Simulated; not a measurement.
Results of a calculation; reference values are marked as such.
Bh4+, 103 electrons, occupied as [Rn] 5f14 6d3 (the NIST ground configuration).

Code: a radial shooting solver on a logarithmic mesh with Libxc functionals. Model: Dirac Kohn-Sham, HCTH/407, spin-unpolarised, spherical densities, finite nucleus; open shells are shared between the two j in proportion to 2j + 1; Fermi nuclear charge, rms radius 5.97 fm (estimated from 0.836 A^(1/3) + 0.57 fm).

Energy parts (Ry):
| part | energy |
|---|---|
| total | -83616.4466 |
| kinetic | 113727.5234 |
| electron-nucleus | -226036.5925 |
| Hartree | 30010.2561 |
| exchange-correlation | -1317.6337 |

Orbitals (lengths in bohr, moments of r in powers of bohr):
orbital  occ.  eigenvalue (Ry)       <r^4>   <1/r>
1s1/2       2        -12439.46   8.348e-08   166.1
2s1/2       2        -2475.931  0.00001034   43.77
2p1/2       2        -2407.370   5.528e-06   44.10
2p3/2       4        -1790.890  0.00001444   27.22
3s1/2       2        -656.8571   0.0003693   15.53
3p1/2       2        -623.8018   0.0003012   15.52
3p3/2       4        -476.2615   0.0006025   11.02
3d3/2       4        -424.2885   0.0003660   10.93
3d5/2       6        -397.6111   0.0004391   10.19
4s1/2       2        -184.5468    0.007013   6.642
4p1/2       2        -168.6445    0.006826   6.555
4p3/2       4        -127.3471     0.01247   5.017
4d3/2       4        -102.4189     0.01203   4.851
4d5/2       6        -95.42356     0.01398   4.589
4f5/2       6        -62.56899     0.01195   4.369
4f7/2       8        -60.54916     0.01282   4.271
5s1/2       2        -47.61063      0.1063   3.053
5p1/2       2        -40.70128      0.1184   2.947
5p3/2       4        -29.32077      0.2181   2.349
5d3/2       4        -19.22198      0.3063   2.139
5d5/2       6        -17.56999      0.3619   2.031
6s1/2       2        -10.24724       2.131   1.314
6p1/2       2         -7.94378       2.998   1.200
5f5/2       6         -5.96816       1.070   1.607
6p3/2       4         -5.83449       6.293  0.9523
5f7/2       8         -5.66265       1.194   1.564
6d3/2     1.2         -3.22683       18.99  0.7243
6d5/2     1.8         -3.04676       23.03  0.6855

The highest occupied level is 6d5/2 at -41.453 eV. The electron density at the nucleus is 2.242e+07 e/bohr^3. Summed over all electrons, <r^2> = 46.65 bohr^2, which gives a Langevin (diamagnetic) susceptibility term of -37 x 10^-6 cm^3/mol. The density falls to 0.001 e/bohr^3 at r = 3.42 bohr. For comparison, the ionisation energy in NIST's Atomic Spectra Database is 49.0 eV (semi-empirical). In exact Kohn-Sham theory the highest level is minus the ionisation energy, but local and semilocal functionals leave it too shallow, through self-interaction and a potential that decays too fast; potentials with the right tail come closer.

Beside tabulated values, note that spin-unpolarised runs miss the spin-polarisation part of the exchange energy of open shells.

The run behind this took 0.31 s of wall time on one thread (processor not recorded).
